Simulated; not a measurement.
Ts, configuration [Rn] 5f14 6d10 7s2 7p5 (a chosen configuration; the ground configuration is not known). Method: scalar-relativistic Kohn-Sham, MS2 meta-GGA, spin-polarised, spherical densities, finite nucleus; open shells are filled with parallel spins first (spin-orbit coupling, left out, can overturn this in heavy ions); meta-GGA in the generalised Kohn-Sham scheme; Fermi nuclear charge, rms radius 6.13 fm (estimated from 0.836 A^(1/3) + 0.57 fm); computed with a radial shooting solver on a logarithmic mesh with Libxc functionals.

Local quantities along the radius. ELF = 1/(1 + alpha^2) is the electron localisation function; alpha = (tau - tau_W)/tau_unif compares the Pauli kinetic energy density with that of the uniform gas (summed over spins); -r V(r) is the screened charge that the Kohn-Sham potential of spin up presents (atomic units). tau is taken from the large components.

r (bohr)	ELF	alpha	-r V(r)
0.0008086	1.000	0.01409	116.2
0.001114	1.000	0.01934	115.9
0.001533	0.999	0.02799	115.5
0.002095	0.998	0.04287	115.0
0.002885	0.995	0.07238	114.2
0.003973	0.982	0.1363	113.3
0.005428	0.926	0.2833	112.0
0.007475	0.708	0.6423	109.9
0.01029	0.392	1.245	107.9
0.01406	0.358	1.340	105.2
0.01937	0.602	0.8125	101.7
0.02646	0.758	0.5650	97.47
0.03644	0.629	0.7674	91.77
0.05018	0.351	1.360	85.34
0.06855	0.543	0.9177	77.93
0.0944	0.680	0.6857	69.33
0.13	0.367	1.312	59.74
0.1776	0.560	0.8865	50.08
0.2446	0.658	0.7209	40.23
0.3368	0.295	1.546	31.02
0.4601	0.626	0.7727	23.00
0.6337	0.524	0.9538	15.63
0.8727	0.465	1.073	10.16
1.192	0.561	0.8840	6.344
1.642	0.459	1.085	3.722
2.261	0.495	1.010	2.177
3.089	0.597	0.8225	1.355
4.254	0.437	1.136	0.7825
5.858	0.097	3.055	0.4377
8.003	0.004	15.79	0.2190

On this mesh the ELF has minima near r = 0.012, 0.050, 0.13, 0.34, 0.74, 1.9 bohr, which separate the shells, and maxima near 0.026 (0.76), 0.094 (0.68), 0.21 (0.69), 0.54 (0.63), 1.2 (0.56), 3.1 (0.60).

Self-consistent cycle (total energy in hartree, residual of the potential): 1: -52889.83511, 2e+01; 2: -52892.57482, 1e+01; 3: -52889.23956, 2e+00; 4: -52888.39425, 2e-01; 5: -52888.42694, 2e-02; 6: -52888.44127, 3e-03; 7: -52888.44184, 2e-04; 8: -52888.44197, 1e-04; 9: -52888.44196, 2e-05; 10: -52888.44196, 3e-06.

The calculation behind this needed 0.42 s of wall time on one thread (processor not recorded).
